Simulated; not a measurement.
Values are calculated unless marked as measured or tabulated.
Species: neutral actinium. Configuration: [Rn] 7s2 7d1 (not the ground configuration). Level of theory: Dirac Kohn-Sham, PBEsol, spin-unpolarised, spherical densities, finite nucleus; open shells are shared between the two j in proportion to 2j + 1; Fermi nuclear charge, rms radius 5.6697 fm (a radial shooting solver on a logarithmic mesh with Libxc functionals).

Normalised radial functions P(r) = r R(r) (large component), r in bohr:

r	6p1/2
0.00275	0.0230
0.004662	0.0405
0.007905	0.0712
0.0134	0.1172
0.02273	0.1586
0.03853	0.1209
0.06534	-0.0766
0.1108	-0.2189
0.1878	0.1299
0.3185	0.2242
0.54	-0.4386
0.9156	0.0790
1.552	0.8839
2.632	0.4495
4.463	0.0497
7.567	0.0007
12.83	0.0000
21.75	0.0000
36.88	0.0000

6p1/2: eigenvalue -29.483 eV, 4 radial nodes at r = 0.0553, 0.163, 0.383, 0.883 bohr, <r> = 1.80 bohr, 90 % of the charge inside 2.58 bohr.

Timing: the run behind this took 0.23 s on one thread (processor not recorded).
